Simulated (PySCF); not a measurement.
Positional isomers: propene cyano+silyl. All species are isolated molecules in the gas phase. One relaxed conformer stands for each flexible species; it need not be the lowest. Strings in code marks are SMILES. All members: neutral, multiplicity 1. Level: M06-2X/def2-TZVP // B3LYP-D3(BJ)/def2-TZVP (PySCF), beside PBE-D3(BJ)/def2-TZVP // B3LYP-D3(BJ)/def2-TZVP (PySCF) at the same geometries. Delta-SCF ions had no search for a lower state.  The removal energy is E(N − 1 electrons) − E(N electrons) at the parent's geometry.

```json
[
 {"species": "`N#C/C=C/C[SiH3]` (C–C–C–Si torsion 103°)", "vertical ionisation energy (Delta-SCF), PBE (eV)": "9.43", "vertical ionisation energy (Delta-SCF), M06-2X (eV)": "9.82"},
 {"species": "`C=C(C#N)C[SiH3]` (C–C–C–Si torsion 102°)", "vertical ionisation energy (Delta-SCF), PBE (eV)": "9.60", "vertical ionisation energy (Delta-SCF), M06-2X (eV)": "9.94"},
 {"species": "`C=C[C@@H]([SiH3])C#N` (C–C–C–Si torsion 100°)", "vertical ionisation energy (Delta-SCF), PBE (eV)": "9.61", "vertical ionisation energy (Delta-SCF), M06-2X (eV)": "withheld"},
 {"species": "`C/C=C(\\[SiH3])C#N`", "vertical ionisation energy (Delta-SCF), PBE (eV)": "9.64", "vertical ionisation energy (Delta-SCF), M06-2X (eV)": "10.05"},
 {"species": "`C/C=C(/[SiH3])C#N`", "vertical ionisation energy (Delta-SCF), PBE (eV)": "9.68", "vertical ionisation energy (Delta-SCF), M06-2X (eV)": "10.11"},
 {"species": "`C/C(C#N)=C/[SiH3]`", "vertical ionisation energy (Delta-SCF), PBE (eV)": "9.72", "vertical ionisation energy (Delta-SCF), M06-2X (eV)": "10.16"},
 {"species": "`C/C([SiH3])=C\\C#N`", "vertical ionisation energy (Delta-SCF), PBE (eV)": "9.76", "vertical ionisation energy (Delta-SCF), M06-2X (eV)": "10.18"},
 {"species": "`N#CC/C=C/[SiH3]` (C–C–C–C torsion 125°)", "vertical ionisation energy (Delta-SCF), PBE (eV)": "9.93", "vertical ionisation energy (Delta-SCF), M06-2X (eV)": "10.41"}
]
```

Q: Fit y = a + b·x, y being the vertical ionisation energy (Delta-SCF) at the first level, to the 7 complete rows by least squares, with x = the PBE value in eV. Give a, b and the rms residual, and predict the withheld value.

A: Means of the 7 rows: x̄ = 9.68, ȳ = 10.096 eV. Σ(x − x̄)² = 0.141 and Σ(x − x̄)(y − ȳ) = 0.1711, so b = 1.213 and a = ȳ − b·x̄ = -1.646 eV. The rms residual is 0.027 eV. At x = 9.61 the line gives 10.01 eV. The run for `C=C[C@@H]([SiH3])C#N` (C–C–C–Si torsion 100°) gave 10.02 eV, so the line is off by 0.01 eV, within twice the rms residual.

Codes: PySCF.
